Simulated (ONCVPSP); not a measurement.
## Plane-wave convergence, ONCV potential for Pb (Z = 82)

ONCVPSP 4.0.1 input, shortened (lines: element, Z, core and valence counts, functional; n l f; lmax; l rc ep ncon nbas qcut; lloc lpopt rc5 dvloc0; l nproj debl; icmod fcfact rcfact), PBEsol, non-relativistic:

```
  Pb 82.00   10    5  -116133      upf
    1    0    2.00
    2    0    2.00
    2    1    6.00
    3    0    2.00
    3    1    6.00
    3    2   10.00
    4    0    2.00
    4    1    6.00
    4    2   10.00
    4    3   14.00
    5    0    2.00
    5    1    6.00
    5    2   10.00
    6    0    2.00
    6    1    2.00
    3
    0    1.65    0.00    4    9    8.00
    1    1.55    0.00    4    8    9.70
    2    1.55    0.00    3    8   11.60
    3    1.55    0.30    4    9    6.80
    2    5    1.55    0.00
    0    2    2.40
    1    2    0.50
    2    0    1.00
    3    2    2.20
    3    4.25    1.70
```

Problem. For each optimised wave give the share of its norm inside rc, the residual kinetic energy above qcut (Ha) and the cutoffs (Ha) for errors of 10, 1, 0.1 and 0.01 mHa per electron.

Solution.

```
         wave  norm inside rc  residual KE  10 mHa  1 mHa  0.1 mHa  0.01 mHa
           5s           0.976      1.3e-06    17.2   22.4     26.1      29.4
           6s           0.110      3.2e-06    15.4   22.0     26.4      30.2
           5p           0.929      2.1e-07    14.2   29.4     35.9      40.7
           6p           0.038      2.2e-07     9.9   23.4     33.1      39.4
           5d           0.755      6.9e-09    19.9   24.6     31.7      47.7
f projector 1           0.008      3.6e-05     5.6   13.5     20.2      43.2
f projector 2           0.267      1.0e-02    23.1   37.9     96.8     161.4
```

The occupied waves need 29 Ha and 36 Ha for 1 and 0.1 mHa. Rows with under 1 % of the norm inside rc give no meaningful cutoff. 1 of 4 tests not solved or not reliable.

The ONCVPSP run behind this took 5.3 s of wall time on one thread (processor not recorded).
